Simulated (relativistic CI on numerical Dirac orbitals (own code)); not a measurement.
# Slater and spin-orbit integrals, Og⁵³⁺

Method of calculation: Dirac-Coulomb-Breit CI, orbitals from a KLI potential per configuration, model QED, unscaled Slater integrals (own radial code, finite nucleus).

Slater integrals F^k, G^k are unscaled and averaged over j, outside the closed core [Kr] 4d10; ζ comes from projecting the Hamiltonian with its Breit term on Σ l·s of the shell.

- 4f14.5s2.5p3: F^2(5p,5p) = 240010, ζ(5p) = 2.0917e+06 cm⁻¹; <r>(5p) = 0.4236, <r^2>(5p) = 0.2023 (bohr units).
- 4f14.5s2.5p2.5d: F^2(5p,5p) = 240030, ζ(5p) = 2.0937e+06, F^2(5p,5d) = 228980, G^1(5p,5d) = 275980, G^3(5p,5d) = 177320, ζ(5d) = 197730 cm⁻¹; <r>(5p) = 0.4235, <r^2>(5p) = 0.2022, <r>(5d) = 0.4554, <r^2>(5d) = 0.2341 (bohr units).
- 4f14.5s.5p4: F^2(5p,5p) = 240060, G^1(5s,5p) = 290680, ζ(5p) = 2.0865e+06 cm⁻¹; <r>(5s) = 0.3818, <r^2>(5s) = 0.1631, <r>(5p) = 0.4235, <r^2>(5p) = 0.2021 (bohr units).

Averages of the first 10 configurations, taken without configuration mixing, which lowers the lowest level and can move excited configurations by several eV; other configurations of the list can lie among them:

| Configuration | Parity | States | Average energy above the lowest level (eV) |
| --- | --- | --- | --- |
| 4f14.5s2.5p3 | odd | 20 | 389.1 |
| 4f14.5s2.5p2.5d | even | 150 | 749.3 |
| 4f14.5s.5p4 | even | 30 | 778.7 |
| 4f14.5s2.5p.5d2 | odd | 270 | 1112.7 |
| 4f14.5p5 | odd | 6 | 1178.7 |
| 4f14.5s2.5p2.5f | odd | 210 | 1019.6 |
| 4f14.5s.5p3.5d | odd | 400 | 1134.7 |
| 4f14.5s2.5p2.5g | even | 270 | 1256.7 |
| 4f14.5s2.5p.5f2 | odd | 546 | 1650.8 |
| 4f14.5s.5p3.5f | even | 560 | 1405.6 |

The run behind this needed 0.89 s on one thread (processor not recorded).
